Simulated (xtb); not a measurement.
A geometry relaxed with GFN2-xTB in xtb, charge 0, multiplicity 1:

```xyz
8

C      2.4359    -0.5877    -0.6408
C      1.4332     0.0060    -0.3355
Si    -0.0729     0.8587     0.3057
Si    -1.9846    -0.2193     0.0766
H      3.3086    -1.0954    -0.9377
H      0.1002     2.2266    -0.2177
H     -3.1594     0.4204     0.6911
H     -2.0610    -1.6093     0.5469
```

Task: Write the SMILES and the bond lengths and angles.

Result: `C#C[SiH]=[SiH2]`
Bonded distances (Å): C1–C2 1.205, C1–H5 1.052, C2–Si3 1.846, Si3–Si4 2.207, Si3–H6 1.475, Si4–H7 1.472, Si4–H8 1.469. Bond angles (°): C2–C1–H5 178.2, C1–C2–Si3 174.3, C2–Si3–Si4 116.4, C2–Si3–H6 102.1, Si4–Si3–H6 121.2, Si3–Si4–H7 115.8, Si3–Si4–H8 118.3, H7–Si4–H8 103.6.
